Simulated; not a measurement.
Gas-phase electronic energies from the program, PBE0-D4/def2-TZVP geometries. CCSD(T)/CBS adds triple-zeta CCSD(T) − MP2 to the extrapolated MP2 energy (def2 sets, frozen cores). DFT in def2-TZVPP. One conformer a species, not always the lowest.

`[CH3][Al]([OH])[AlH2]` + CH₃NH₂ → `C[NH][AlH2]` + `[CH3][AlH][OH]`  (cleavage of the Al–Al bond)

`[CH3][Al]([OH])[AlH2]`:

Z-matrix (Å, degrees):
```
C
Al 1 1.951
H 1 1.093 2 111.5
H 1 1.095 2 111.3 3 120.7
H 1 1.095 2 111.3 3 -120.7
O 2 1.708 1 114.7 3 0.5
Al 2 2.604 1 125.3 3 -179.5
H 6 0.955 2 123.8 1 -179.8
H 7 1.598 2 122.4 1 -87.8
H 7 1.598 2 122.5 1 91.8
```

CH₃NH₂:

```xyz
7

C     0.245    0.403    0.317
N    -0.634   -0.420   -0.496
H     1.236   -0.028    0.523
H    -0.235    0.607    1.277
H     0.397    1.366   -0.174
H    -0.796   -1.315   -0.052
H    -0.212   -0.613   -1.395
```

`C[NH][AlH2]`:

Cartesian coordinates in Å:
```
C 0.616 0.504 0.999
N 0.443 -0.250 -0.224
Al -1.034 -0.511 -1.159
H 1.316 1.340 0.879
H 0.980 -0.119 1.825
H -0.342 0.927 1.311
H 1.311 -0.658 -0.540
H -0.922 -1.388 -2.473
H -2.367 0.154 -0.619
```

`[CH3][AlH][OH]`:

```xyz
8

C     0.139    0.364    1.206
Al   -0.187   -0.481   -0.511
O     0.179    0.413   -1.910
H    -0.794    0.485    1.766
H     0.596    1.349    1.095
H     0.797   -0.249    1.830
H    -0.774   -1.947   -0.687
H     0.043    0.066   -2.790
```

| level | ΔE (kcal/mol) |
| --- | --- |
| r2SCAN-D4 | -24.7 |
| B97M-V | -27.6 |
| CAM-B3LYP-D4 | -26.4 |
| PBE0 | -20.8 |
| r2SCAN0 | -24.3 |
| RPA@PBE/def2-TZVPP | -23.6 |
| HF/def2-SVP | -26.0 |
| HF/def2-QZVPP | -24.8 |

Problem. What does CCSD(T)/CBS give? (An estimate is asked.)

Solution. The calculation gave: -24.1 kcal/mol. The listed levels differ from it by -0.6, -3.5, -2.3, 3.3, -0.2, 0.5, -1.9, -0.7 kcal/mol.

Largest T1 diagnostic among the species: 0.012.

At CCSD(T), def2-SVP lies −2.4 kcal/mol from the extrapolated value and def2-TZVPP +0.0 kcal/mol. Leaving LDA and LC-ωPBE aside and taking each functional with its dispersion term where it has one, the values, not all of them listed here, spread over 6.8 kcal/mol, from B97M-V to PBE-D4. LDA lies −2.6 kcal/mol from PBE without D4.

CCSD(T)/CBS has its own doubt, a few kJ/mol and more with outer-core shells, so smaller differences from it don't rank the levels.

Wall times of runs on species here (7 to 10 atoms): CCSD(T)/def2-SVP single point (4 runs), 0.6 to 3.4 s each; PBE0-D4/def2-TZVPP single point (4 runs), 1.1 to 3.9 s each; CAM-B3LYP-D4/def2-TZVPP single point (4 runs), 1.4 to 4.6 s each; B97M-V/def2-TZVPP single point (4 runs), 3.6 to 13 s each; PBE0-D4/def2-TZVP relaxation (4 runs), 4.4 s to 3.6 min each; PBE0-D4/def2-TZVP vibrational analysis (4 runs), 25 s to 2.6 min each. They ran on 2 threads of Arm Neoverse V1 (where recorded). Some hosts were shared, and the program was a development build.
